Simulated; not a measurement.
Z-matrix (Å, degrees):
```
O
Ge 1 1.7850
O 2 1.7850 1 110.80
Ge 3 1.7850 2 145.77 1 61.11
Ge 1 1.7850 2 145.88 3 -61.75
O 4 1.7850 3 110.79 2 -61.19
O 5 1.7850 1 110.81 2 -61.48
O 5 1.7850 1 110.79 2 61.86
Ge 7 1.7851 5 145.67 1 61.49
O 9 1.7850 7 110.76 5 -61.62
Ge 10 1.7850 9 145.74 7 61.90
O 11 1.7850 10 110.80 9 61.36
Ge 12 1.7850 11 145.90 10 -61.50
O 13 1.7850 12 110.78 11 61.58
Ge 14 1.7851 13 145.64 12 -61.60
Ge 6 1.7851 4 145.78 3 61.96
O 16 1.7851 6 110.81 4 61.29
O 15 1.7851 14 110.77 13 61.71
O 4 1.7851 3 110.77 2 62.18
O 2 1.7851 3 110.75 4 -62.26
Si 2 2.3836 3 108.07 4 179.41
H 21 1.5019 2 108.98 3 -178.80
H 21 1.5019 22 110.00 2 119.38
H 21 1.5019 22 109.99 23 121.29
Si 4 2.3836 3 108.04 2 -179.52
H 25 1.5019 4 108.99 3 179.15
H 25 1.5019 26 109.99 4 -119.35
H 25 1.5019 26 109.99 27 -121.29
Si 5 2.3836 1 108.11 2 -179.81
H 29 1.5019 5 108.96 1 178.61
H 29 1.5019 30 109.99 5 119.35
H 29 1.5019 30 109.99 31 121.29
Si 9 2.3836 10 108.11 11 -179.84
H 33 1.5019 9 108.96 10 59.12
H 33 1.5019 34 109.99 9 -119.37
H 33 1.5019 34 109.99 35 -121.29
Si 13 2.3836 14 108.13 15 -179.92
H 37 1.5019 13 108.95 14 -59.98
H 37 1.5019 38 109.99 13 119.35
H 37 1.5019 38 109.99 39 121.29
Si 11 2.3836 12 108.16 13 -179.79
H 41 1.5019 11 108.97 12 -57.46
H 41 1.5019 42 109.99 11 119.35
H 41 1.5019 42 109.99 43 121.29
Si 15 2.3836 14 108.08 13 -179.98
H 45 1.5019 15 108.97 14 -178.53
H 45 1.5019 46 109.99 15 -119.35
H 45 1.5019 46 109.99 47 -121.29
Si 16 2.3836 17 108.19 15 179.94
H 49 1.5019 16 108.97 17 62.34
H 49 1.5019 50 109.99 16 119.38
H 49 1.5019 50 109.99 51 121.29
```
Charge 0, multiplicity 1.

Problem. Estimate the LUMO, vertical ionisation energy (Delta-SCF), dipole moment, HOMO–LUMO gap, total energy and HOMO that the program with PBE-D3(BJ)/def2-SVP returns for this input.

Solution. 
```yaml
LUMO: -1.56 eV
vertical ionisation energy (Delta-SCF): 8.16 eV
dipole_moment: 0.00 D
HOMO–LUMO gap: 4.98 eV
total_energy: -539919.33 eV
HOMO: -6.54 eV
```
